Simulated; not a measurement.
Ideal-gas functions of F₂HInS (`[F][In]([F])[SH]`) at 800 K and 1 bar, from a frequency run at PBE0-D4/def2-TZVP.

Molar mass 185.89 g/mol, point group Cs (symmetry number 1), electronic degeneracy 1, moments of inertia 99.106, 218.711, 317.816 u Å². Harmonic wavenumbers (cm⁻¹, unscaled): 82, 126, 138, 232, 370, 605, 613, 714, 2703.

Use S(trans) = R[1.5 ln M + 2.5 ln T − 1.1517]; rotational temperatures θ = 24.2544 K / I; S(rot) = R[ln(√π/σ · √(T³/θAθBθC)) + 1.5]; for each mode x = 1.438777 ν̃/T, S = R[x/(eˣ − 1) − ln(1 − e⁻ˣ)] and H = RT x/(eˣ − 1); 1 cm⁻¹ = 0.0119627 kJ/mol; R = 8.31446 J/(mol·K).

Q: By hand: the entropy, in J/(mol·K).

A: Translation 194.5. Rotation: θ = 0.2447, 0.1109, 0.0763 K, giving 126.3. Vibration, mode by mode: 24.24, 20.68, 19.92, 15.64, 11.85, 8.01, 7.91, 6.78, 0.38, in all 115.4. Electronic 0.0. Sum 436.2 J/(mol·K).

Q: By hand: H − E and G − E in kJ/mol, counted from the electronic energy.

A: Zero-point energy ½ × 5583 × 0.0119627 = 33.4; thermal vibration 38.8; translation, rotation and pV give 4 RT = 26.6. H − E = 98.8 kJ/mol, and G − E = 98.8 − 800 × 436.2/1000 = -250.2 kJ/mol.

Vibration gives 26 % of the entropy, 64.8 J/(mol·K) of it from the modes under 150 cm⁻¹: soft modes count most, and the harmonic formula is weakest for them. The sum counts one conformer and one mirror image; others add a mixing term.

Wall times of runs on this molecule (5 atoms): PBE0-D4/def2-TZVP relaxation, 11 s; PBE0-D4/def2-TZVP vibrational analysis, 33 s. They ran on 4 threads of Arm Neoverse V2. The hosts were shared, and the program was a development build.
